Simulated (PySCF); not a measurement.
# Finite-field polarisability of O²⁺ (oxygen, charge +2)

[He] 2s2 2p2, high-spin 3P determinant. All numbers are calculated (PySCF 2.14, the non-relativistic Hamiltonian (point nucleus), in aug-cc-pVDZ (4s3p2d, 23 functions)). Frozen: 1s2. Energy changes in a uniform field (μhartree):

```json
{"axis": "x", "F (au)": "0.01", "HF": "-96.682", "MP2": "-89.357", "CCSD": "-87.807", "CCSD(T)": "-87.935"}
{"axis": "x", "F (au)": "0.02", "HF": "-386.706", "MP2": "-357.457", "CCSD": "-351.241", "CCSD(T)": "-351.749"}
{"axis": "y", "F (au)": "0.011", "HF": "-106.132", "MP2": "-101.386", "CCSD": "-98.960", "CCSD(T)": "-99.014"}
{"axis": "y", "F (au)": "0.022", "HF": "-424.504", "MP2": "-405.542", "CCSD": "-395.839", "CCSD(T)": "-396.054"}
```

By symmetry the remaining axis equals y.

Problem. Derive α along x at CCSD(T) from the two fields.

Solution. With ΔE = −αF²/2 − γF⁴/24, α = −(16 ΔE(F) − ΔE(2F))/(6F²) = 1.759 bohr³.

Problem. And the mean polarisability at each level?

Solution. The components xx, yy, zz at CCSD(T) are 1.759, 1.637, 1.637, the third axis being equal by symmetry to one of the two computed. Means: HF 1.814, MP2 1.713, CCSD 1.676, CCSD(T) 1.677 bohr³.

A double-zeta set is small for polarisabilities.
